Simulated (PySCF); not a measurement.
The multiplicity was assumed; other spin states weren't computed.

```xyz
4

Zn     1.1589     0.0044     0.0060
O     -0.0056     1.4740     0.0008
Zn    -1.1588    -0.0045    -0.0060
O      0.0057    -1.4740    -0.0007
```

Charge 0, multiplicity 1.

Question: Give the Mulliken and meta-Löwdin atomic charges from CAM-B3LYP-D3(BJ)/def2-SVP // PBE0-D3(BJ)/def2-SVP (PySCF).

Answer: 
| atom | Mulliken (e) | meta-Löwdin (e) |
|---|---|---|
| Zn1 | 0.69 | 1.12 |
| O2 | -0.69 | -1.12 |
| Zn3 | 0.69 | 1.12 |
| O4 | -0.69 | -1.12 |
